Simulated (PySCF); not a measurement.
# A series of derivatives of CC(C)([SiH3])Cl

Parent skeleton `[CH3:1][C:2]([CH3:3])([SiH3:4])[Cl:5]`; one hydrogen on atom 1 is replaced by X. Hydrogens on one atom are averaged.

- GFN2-xTB geometry
- NMR shieldings at PBE0/pcSseg-1/GIAO
- program: PySCF 2.14.0 with density-fitted response routines
- one conformer, fast rotation and ring inversion assumed for equivalent nuclei, no relativistic terms, isolated molecule

Chemical shifts δ = σref − σ; TMS for 13C (186.93 ppm), 29Si (349.16 ppm), 1H (31.72 ppm); 35Cl (949.78 ppm) against HCl, all at this level.

Parent (X = H): C1 33.4, C2 57.1, C3 33.4, Si4 -49.7, Cl5 233.8, H(C1) 1.68, H(C3) 1.68, H(Si4) 4.04 ppm. Effects are Δδ = δ(X) − δ(H), positive for deshielding.

(1) Order these by the shift of Cl5, most shielded first.
A. X = propynyl
B. X = F
C. X = COOH
D. X = 2-thienyl
E. X = CHCl2
F. X = CN

(2) Order these by the shift of C1, most shielded first.
A. X = OSiH3
B. X = propynyl
C. X = COOH
D. X = CHCl2
E. X = 2-thienyl
F. X = CN

(3) Order these by the shift of H(C3), most shielded first.
A. X = C(S)CH3
B. X = COOH
C. X = CN

Results:

(1) B (-54.8 ppm), E (-15.2 ppm), A (-4.6 ppm), D (+5.1 ppm), F (+7.5 ppm), C (+15.3 ppm).

(2) F (-0.5 ppm), B (+3.5 ppm), E (+15.7 ppm), C (+20.1 ppm), D (+30.2 ppm), A (+46.1 ppm).

(3) A (-0.18 ppm), B (+0.03 ppm), C (+0.21 ppm).

Cost: 10 timed runs behind this (PBE0/pcSseg-1 NMR shielding; inputs of 14 to 23 atoms) needed 16 s to 2 min of wall time each (median 84 s), on one thread of Arm Neoverse N1 or Arm Neoverse V1. The hosts were shared, so the times are rough.
